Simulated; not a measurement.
The numbers below are computed, except where a source is named.
Isoelectronic series with 51 electrons, all held in the configuration [Kr] 4d10 5s2 5p3, which need not be the ground one along the series. Level of theory: Dirac Kohn-Sham, BLYP, spin-unpolarised, spherical densities, finite nucleus; open shells are shared between the two j in proportion to 2j + 1; Fermi nuclear charge, rms radius of each element as measured or else 0.836 A^(1/3) + 0.57 fm (a radial shooting solver on a logarithmic mesh with Libxc functionals). Total energies (hartree) and mean radii <r> (bohr):

| ion | E (hartree) | 5p3/2 | 5p1/2 |
|---|---|---|---|
| Sb | -6483.95807 | 2.982 | 2.833 |
| Xe3+ | -7448.27623 | 2.036 | 1.966 |
| La6+ | -8489.5656 | 1.642 | 1.588 |
| Nd9+ | -9609.0373 | 1.399 | 1.352 |
| Eu12+ | -10808.1851 | 1.227 | 1.184 |
| Dy15+ | -12088.8354 | 1.098 | 1.057 |
| Tm18+ | -13453.0462 | 0.9947 | 0.9555 |
| Hf21+ | -14903.0040 | 0.9107 | 0.8723 |
| Re24+ | -16441.3976 | 0.8405 | 0.8025 |
| Pt27+ | -18071.0312 | 0.7808 | 0.7429 |
| Tl30+ | -19795.1868 | 0.7293 | 0.6912 |
| Po33+ | -21617.4408 | 0.6842 | 0.6458 |
| Fr36+ | -23541.8359 | 0.6445 | 0.6055 |
| Th39+ | -25573.2483 | 0.6091 | 0.5695 |
| Np42+ | -27717.5516 | 0.5774 | 0.5370 |
| Cm45+ | -29979.8644 | 0.5488 | 0.5074 |
| Es48+ | -32367.9468 | 0.5228 | 0.4804 |
| No51+ | -34889.6581 | 0.4991 | 0.4555 |
| Db54+ | -37554.3978 | 0.4774 | 0.4324 |
| Hs57+ | -40374.5034 | 0.4574 | 0.4110 |
| Rg60+ | -43360.4657 | 0.4390 | 0.3909 |

Time and hardware: 21 timed runs behind this took 0.11 to 0.13 s of wall time each (median 0.11 s), on one thread (processor not recorded).
